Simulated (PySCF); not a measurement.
## MSi for M along the halogens

HF with triple-zeta basis sets in PySCF, for the lowest determinant that a PBE0 search found; no spin–orbit coupling. De refers to high-spin ground-configuration atoms. A positive dipole means M(−)Si(+).

| M | basis | reference | state (unpaired electrons) | Re (Å) | ωe (cm⁻¹) | De (eV) | μ (D) |
| --- | --- | --- | --- | --- | --- | --- | --- |
| Cl | x2c-TZVPPall | UHF | doublet (π ↑) | 2.077 | 530 | 3.05 | 1.13 |
| Br | def2-TZVPP | UHF | doublet (π ↑) | 2.251 | 414 | 2.59 | 1.29 |
| At | def2-TZVPP | UHF | doublet (π ↑) | 2.572 | 321 | 1.69 | 1.13 |

The row for M = I is missing. Estimate Re, ωe and De as the mean of the rows for Br and At, and compare with the calculation.

The means are 2.412 Å, 368 cm⁻¹ and 2.14 eV. UHF in def2-TZVPP gives SiI as a doublet (π ↑) with Re = 2.478 Å, ωe = 349 cm⁻¹, De = 1.99 eV, so the estimate is off by -6.6 pm, +5 % and +0.15 eV.

The rows differ in basis set, which adds steps of its own.

These are scalar-relativistic numbers at best; spin–orbit coupling would shift them, the dissociation energy most. Hartree–Fock leaves out correlation, which carries a large part of most bond energies and some tenths to 1 eV of ionisation energies. States were picked by a PBE0 search and need not be the measured ground states.
